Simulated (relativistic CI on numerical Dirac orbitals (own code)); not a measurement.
**Slater and spin-orbit integrals, Fl25+**

Method of calculation: Dirac-Coulomb-Breit CI, separate exchange-only KLI orbitals for each configuration, model QED, unscaled Slater integrals (own radial code, finite nucleus).

Slater integrals F^k, G^k are unscaled and averaged over j, outside the closed core [Xe] 4f14 5d10; ζ comes from projecting the Hamiltonian with its Breit term on Σ l·s of the shell.

- 5f8 6s2 6p: F^2(5f,5f) = 169510, F^4(5f,5f) = 115160, F^6(5f,5f) = 86615, ζ(5f) = 19526, F^2(5f,6p) = 108020, G^2(5f,6p) = 45940, G^4(5f,6p) = 39164, ζ(6p) = 453560 cm⁻¹; <r>(5f) = 0.6033, <r^2>(5f) = 0.4142, <r>(6p) = 0.8978, <r^2>(6p) = 0.8978 (bohr units).
- 5f10 6s: F^2(5f,5f) = 168200, F^4(5f,5f) = 114230, F^6(5f,5f) = 85873, ζ(5f) = 18861, G^3(5f,6s) = 64848 cm⁻¹; <r>(5f) = 0.6084, <r^2>(5f) = 0.4212, <r>(6s) = 0.7973, <r^2>(6s) = 0.7047 (bohr units).
- 5f8 6s2 7s: F^2(5f,5f) = 170060, F^4(5f,5f) = 115580, F^6(5f,5f) = 86954, ζ(5f) = 19481, G^3(5f,7s) = 13439 cm⁻¹; <r>(5f) = 0.6015, <r^2>(5f) = 0.4117, <r>(7s) = 1.295, <r^2>(7s) = 1.856 (bohr units).

Averages of the first 4 configurations, taken without configuration mixing, which lowers the lowest level and can move excited configurations by several eV; other configurations of the list can lie among them:

```
Configuration  Parity  States  Average energy above the lowest level (eV)
   5f8 6s2 6p     odd   18018                                        85.6
      5f10 6s    even    2002                                        31.2
   5f8 6s2 7s    even    6006                                       260.5
   5f8 6s2 8s    even    6006                                       396.0
```

Cost: the calculation behind this took 3.7 s (wall time) on one thread (processor not recorded).
